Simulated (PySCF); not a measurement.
Spinor energies of Pu⁵³⁺ (plutonium, charge +53)

Start: [Kr] 4d5; 4d3/2 filled at m_j = -3/2, -1/2, +1/2, +3/2; 4d5/2 filled at m_j = +5/2. Calculated with PySCF 2.14 in an uncontracted even-tempered set (16 s from 8.3 bohr⁻², ratio 2.8; 14 p from 11 bohr⁻², ratio 2.8; 9 d from 11 bohr⁻², ratio 2.8; 3 f from 42 bohr⁻², ratio 3): generalised Hartree-Fock with the X2C-1e Hamiltonian and a Gaussian nucleus; one run each with spin-orbit coupling (SO) switched off, then screened by Boettger's factors.

| spinor shell | electrons | ε, spin-free (eV) | ε, screened SO (eV) | weight of nominal j (screened SO) | rms radius, screened SO (bohr) |
| --- | --- | --- | --- | --- | --- |
| 1s1/2 | 2 | -125377.3 | -125281.1 | 1.000 | 0.0148 |
| 2s1/2 | 2 | -26084.0 | -26050.4 | 1.000 | 0.0599 |
| 2p1/2 | 2 | -22064.2 | -25221.5 | 1.000 | 0.0501 |
| 2p3/2 | 4 | -22064.2 | -20951.6 | 1.000 | 0.0599 |
| 3s1/2 | 2 | -8720.9 | -8707.7 | 1.000 | 0.151 |
| 3p1/2 | 2 | -7584.6 | -8336.8 | 1.000 | 0.144 |
| 3p3/2 | 4 | -7584.6 | -7307.0 | 1.000 | 0.162 |
| 3d3/2 | 4 | -6624.8 | -6747.0 | 1.000 | 0.140 |
| 3d5/2 | 6 | -6624.8 | -6531.6 | 1.000 | 0.145 |
| 4s1/2 | 2 | -3958.2 | -3953.0 | 1.000 | 0.316 |
| 4p1/2 | 2 | -3544.0 | -3800.0 | 1.000 | 0.311 |
| 4p3/2 | 4 | -3544.0 | -3447.0 | 1.000 | 0.343 |
| 4d3/2 | 4 | -3188.2 | -3216.8 | 0.998 | 0.324 |
| 4d5/2 | 1 | -3188.2 | -3147.2 | 1.000 | 0.333 |

```json
{"quantity": "E (hartree)", "spin-free": "-27454.81442", "screened SO": "-27557.51775"}
{"quantity": "M_J", "spin-free": "5/2", "screened SO": "5/2"}
{"quantity": "⟨J²⟩", "spin-free": "8.750", "screened SO": "8.752"}
{"quantity": "⟨L²⟩", "spin-free": "0.000", "screened SO": "7.177"}
{"quantity": "⟨S²⟩", "spin-free": "8.750", "screened SO": "2.783"}
```

Each row is a mean over spinors that exchange with the open shell spreads.

Breit and QED terms are absent; they matter most for the inner s and p1/2 levels.

Densities and radii are taken from the X2C orbitals without a picture-change correction, which distorts them close to the nucleus.

Without spin-orbit coupling the j labels of p, d and f shells carry no meaning; the spin-free column gives the mean over the occupied spinors of each nl shell.

Time and hardware: of two timed runs behind this, the shorter took 8 s of wall time and the longer 22 s, on one thread of Arm Neoverse V1. The hosts were shared with other jobs. Work shared with other runs, such as the integrals, isn't counted.
